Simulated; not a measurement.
Polarisability of the plutonium ion Pu+, [Rn] 5f6 7s1, at imaginary frequency. Calculated with a radial shooting solver on a logarithmic mesh with Libxc functionals: non-relativistic Kohn-Sham, LB94 model potential, spin-polarised, spherical densities, point nucleus; open shells are filled with parallel spins first (spin-orbit coupling, left out, can overturn this in heavy ions); relativity is left out, which matters for an element this heavy. Response by self-consistent Sternheimer equations with the Hartree and adiabatic LDA kernel.

w (hartree)  alpha1(iw) (bohr^3)
0.00266                    93.21
0.0143                     91.89
0.0360                     85.21
0.0697                     69.52
0.118                      48.98
0.186                      31.96
0.280                      21.10
0.413                      14.61
0.605                      10.38
0.892                      7.195
1.35                       4.633
2.12                       2.669
3.59                       1.316
6.94                      0.4946
17.5                      0.1120

Static values: alpha1 = 93.26 bohr^3 (13.82 angstrom^3; uncoupled 133.9).

The run behind this took 4.6 s on one thread (processor not recorded).
